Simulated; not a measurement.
`C/C(O)=C/Br` and `C/C(O)=[CH]/[GaH2]` differ in one atom or group.

PBE0-D4/def2-TZVP geometries, multiplicity 1. Each molecule was computed in one conformer, which needn't be the lowest.

Scalar relativity is left out up to krypton.

```json
{"property": "HOMO energy (PBE/def2-TZVPP) / eV", "`C/C(O)=C/Br`": "-5.39"}
{"property": "LUMO energy (B3LYP/def2-TZVPP) / eV", "`C/C(O)=C/Br`": "0.08"}
{"property": "HOMO energy (ωB97M-V/def2-TZVPP) / eV", "`C/C(O)=C/Br`": "-8.73"}
{"property": "size of the dipole moment (ωB97M-V/def2-TZVPP) / D", "`C/C(O)=C/Br`": "1.25"}
{"property": "LUMO energy (PBE/def2-TZVPP) / eV", "`C/C(O)=C/Br`": "-0.68"}
{"property": "LUMO energy (ωB97M-V/def2-TZVPP) / eV", "`C/C(O)=C/Br`": "2.38"}
```

**Question.** Give the same properties after the change, and the shifts. (Best estimate.)

**Answer.** The program gave:
```csv
property,`C/C(O)=[CH]/[GaH2]`,shift
HOMO energy (PBE/def2-TZVPP) / eV,-5.77,-0.38
LUMO energy (B3LYP/def2-TZVPP) / eV,-1.87,-1.95
HOMO energy (ωB97M-V/def2-TZVPP) / eV,-9.04,-0.31
size of the dipole moment (ωB97M-V/def2-TZVPP) / D,0.78,-0.47
LUMO energy (PBE/def2-TZVPP) / eV,-2.39,-1.71
LUMO energy (ωB97M-V/def2-TZVPP) / eV,0.10,-2.28
```

With PBE0 the HOMO falls by 0.31 eV and the LUMO falls by 1.98 eV, so the gap narrows by about 1.67 eV. PBE moves the HOMO by -0.38 eV and ωB97M-V by -0.31 eV. Dipoles are sizes alone; their direction can turn.

B3LYP here is the variant with VWN-RPA as its local correlation; programs differ in this.

Spin–orbit coupling is left out; it splits and shifts lone-pair levels of the heavy atoms by tenths of an eV.

Positive LUMOs are unbound, so they and the gaps depend on the basis.

Wall times of runs on species here (10 to 12 atoms): PBE0-D4/def2-TZVPP single point (2 runs), 3.1 to 3.4 s each; B97M-V/def2-TZVPP single point, 10 s; wB97M-V/def2-TZVPP single point (2 runs), 8.5 to 12 s each; PBE0-D4/def2-TZVP relaxation (2 runs), 25 to 26 s each; PBE0-D4/def2-TZVP vibrational analysis, 3.1 min. They ran on 4 threads of Arm Neoverse V1 or Intel Xeon Platinum 8488C. The hosts were shared, and the program was a development build.
